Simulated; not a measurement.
Program: an electronic-structure code.

Input file:

```yaml
crystal:
  periodic: [false, false, false]
  atoms:
    - { symbol: Zr, position_ang: [0.0, 0.0, 0.0] }
    - { symbol: F, position_ang: [0.0, 0.0, 2.33] }
    - { symbol: "N", position_ang: [2.084, 0.0, -0.7359] }
    - { symbol: H, position_ang: [2.5823, -0.918, -0.9166] }
    - { symbol: H, position_ang: [2.5853, 0.918, -0.9082] }
    - { symbol: Cl, position_ang: [-1.1869, 2.0563, -0.8392] }
    - { symbol: "N", position_ang: [-1.0409, -1.8034, -0.7359] }
    - { symbol: H, position_ang: [-1.5759, -2.4197, -0.0595] }
    - { symbol: H, position_ang: [-1.0055, -2.0526, -1.7656] }
    - { symbol: H, position_ang: [-2.0403, 0.0065, 0.6779] }
    - { symbol: H, position_ang: [-1.4831, 0.0047, 1.7078] }
basis:
  gaussian: { orbitals: def2-SVP }
hamiltonian:
  xc: pbe0
  dispersion: d4
neb:
  order_check: false
  images: 5
  f_tol: 0.03
  max_iterations: 8
  final_atoms:
    - { symbol: Zr, position_ang: [0.0, 0.0, 0.0] }
    - { symbol: F, position_ang: [0.0, 0.0, 2.33] }
    - { symbol: "N", position_ang: [2.084, 0.0, -0.7359] }
    - { symbol: H, position_ang: [2.5823, -0.918, -0.9166] }
    - { symbol: H, position_ang: [2.5853, 0.918, -0.9082] }
    - { symbol: Cl, position_ang: [-1.1869, 2.0563, -0.8392] }
    - { symbol: "N", position_ang: [-1.0409, -1.8034, -0.7359] }
    - { symbol: H, position_ang: [-1.5759, -2.4197, -0.0595] }
    - { symbol: H, position_ang: [-1.0055, -2.0526, -1.7656] }
    - { symbol: H, position_ang: [-2.0403, 0.0065, 0.6779] }
  initial_path: idpp
```

Launched with:

```bash
$ dft run input.yaml --threads 4 --pin off --max-ram 5120MiB --backend cpu --events-out ev --progress --plain --runs-dir out
```

What does the program answer?

The program refused the input.

```
Error: invalid value for `neb.final_atoms`: lists 10 atoms but crystal.atoms has 11 — the final endpoint must contain the same atoms in the same order
```

Cost: the PBE0-D4/def2-SVP path search behind this (11 atoms in its input) lasted 0.03 s of wall time on 4 threads of Arm Neoverse V1. The host was shared with other jobs. The program was a development build.
